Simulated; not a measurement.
All-electron atom: the tungsten ion W+ in [Xe] 4f14 5d4 6s1. Calculated with a radial shooting solver on a logarithmic mesh with Libxc functionals: scalar-relativistic Kohn-Sham, exchange-only LDA, spin-polarised, spherical densities, point nucleus; open shells are filled with parallel spins first (spin-orbit coupling, left out, can overturn this in heavy ions).

Unscreened Slater integrals over Kohn-Sham orbitals (hartree). They are taken over the spin-up orbitals.

F0(5d,5d): 0.45834
F2(5d,5d): 0.23196
F4(5d,5d): 0.15083
F0(5d,6s): 0.35341
G2(5d,6s): 0.10829
F0(5d,4f): 0.60350
F2(5d,4f): 0.12927
F4(5d,4f): 0.059324
G1(5d,4f): 0.049712
G3(5d,4f): 0.042413
G5(5d,4f): 0.032810
F0(5d,5p): 0.54557
F2(5d,5p): 0.25279
G1(5d,5p): 0.29256
G3(5d,5p): 0.17890
F0(6s,6s): 0.30874
F0(6s,4f): 0.40456
G3(6s,4f): 0.012283
F0(6s,5p): 0.38266
G1(6s,5p): 0.030590
F0(4f,4f): 1.5129
F2(4f,4f): 0.72836
F4(4f,4f): 0.45889
F6(4f,4f): 0.33069
F0(4f,5p): 0.87806
F2(4f,5p): 0.27940
G2(4f,5p): 0.12499
G4(4f,5p): 0.10021
F0(5p,5p): 0.71650
F2(5p,5p): 0.38476

Derived for the open shells (J is the average intra-shell exchange parameter used in DFT+U). 5d: Racah B = F2/49 - 5 F4/441 = 0.003024 hartree, C = 35 F4/441 = 0.01197 hartree, C/B = 3.96, F4/F2 = 0.650, J = (F2 + F4)/14 = 0.02734 hartree.

Run time: the calculation behind this needed 0.33 s (wall time) on one thread (processor not recorded).
